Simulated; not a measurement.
Q: Hs X, configuration [Hg] 5f14 6p5 (not the ground configuration). Calculated with a radial shooting solver on a logarithmic mesh with Libxc functionals: scalar-relativistic Kohn-Sham, r2SCAN, spin-polarised, spherical densities, finite nucleus; open shells are filled with parallel spins first (spin-orbit coupling, left out, can overturn this in heavy ions); meta-GGA in the generalised Kohn-Sham scheme; Fermi nuclear charge, rms radius 5.97 fm (estimated from 0.836 A^(1/3) + 0.57 fm). Some entries of the table are withheld. Estimate them.

orbital,occ.,eigenvalue (hartree),<r> (bohr),<1/r> (bohr^-1)
1s up,1,-6410.200,0.01051,170.6
1s down,1,-6410.195,0.01051,170.6
2s up,1,-1287.129,0.04407,40.33
2s down,1,-1287.127,0.04407,40.33
2p up,3,-992.6733,0.04358,29.85
2p down,3,-992.6706,0.04358,29.85
3s up,1,-345.3567,0.1146,14.52
3s down,1,-345.3553,0.1146,14.52
3p up,3,-266.1511,0.1231,11.66
3p down,3,-266.1496,0.1231,11.66
3d up,5,-214.0949,0.1133,10.55
3d down,5,-214.0931,0.1133,10.55
4s up,1,-100.0979,0.2448,6.351
4s down,1,-100.0944,0.2448,6.351
4p up,3,-74.37211,0.2716,5.278
4p down,3,-74.36892,0.2716,5.278
4d up,5,-54.44972,0.2806,4.732
4d down,5,-54.44611,0.2805,4.732
4f up,7,-35.41410,0.2679,4.376
4f down,7,-35.41058,0.2679,4.376
5s up,1,-28.33667,0.4890,2.972
5s down,1,-28.32659,0.4890,2.972
5p up,3,-19.93725,0.5606,2.470
5p down,3,-19.93015,0.5606,2.470
5d up,5,-12.80672,0.6360,2.104
5d down,5,-12.79887,0.6356,2.105
6s up,1,(1),1.006,1.346
6s down,1,(2),1.004,1.352
5f up,7,-6.20876,0.7816,(3)
5f down,7,-6.19220,0.7793,(4)
6p up,3,-6.16468,1.207,1.084
6p down,2,-6.10509,1.207,1.085

A: 
(1) 6s up eigenvalue (hartree): -8.45949
(2) 6s down eigenvalue (hartree): -8.41083
(3) 5f up <1/r> (bohr^-1): 1.657
(4) 5f down <1/r> (bohr^-1): 1.661

Run time: the run behind this took 0.41 s of wall time on one thread (processor not recorded).
